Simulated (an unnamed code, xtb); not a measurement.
One start relaxed at several levels (xtb for GFN2-xTB, else the unnamed code in def2-TZVP with def2 ECPs; the unnamed code runs restricted): [WCl5]+ (intended: SMILES [Cl][W+]([Cl])([Cl])([Cl])[Cl]), every atom displaced at random, sigma 0.10 A.

```xyz
6

W     -0.0292     0.0184     0.0316
Cl    -0.0172     0.6234    -2.1376
Cl     1.4872     1.7028     0.3039
Cl    -1.5265    -1.7127    -0.4774
Cl     1.5867    -1.5188     0.6082
Cl    -1.5010     0.8868     1.6714
```
Charge +1, spin multiplicity 1.

Bonds are judged by distance (1.2 times the sum of covalent radii, 1.32 for bridging hydrogen, 1.5 where pieces are held stiffly; atoms across a flat four-ring of two O, N, S or halogen bridges, and doubly bridged s-block atoms, are not joined).

| level | first stationary point | lowering from it (kcal/mol) | final structure | point group | Cl–W bonds (Å) | lowest mode (cm⁻¹) | rough cost (core-s, shared machine) |
|---|---|---|---|---|---|---|---|
| GFN2-xTB | minimum | 0.0 | same bonds | D3h | 2.189 to 2.235 | 67 | - |
| PBE | minimum | 0.0 | same bonds | D3h | 2.223 to 2.270 | 63 | 200 |
| PBE0 | minimum | 0.0 | same bonds | D3h | 2.202 to 2.246 | 62 | 600 |

Spin–orbit coupling is left out, which matters for heavy atoms.
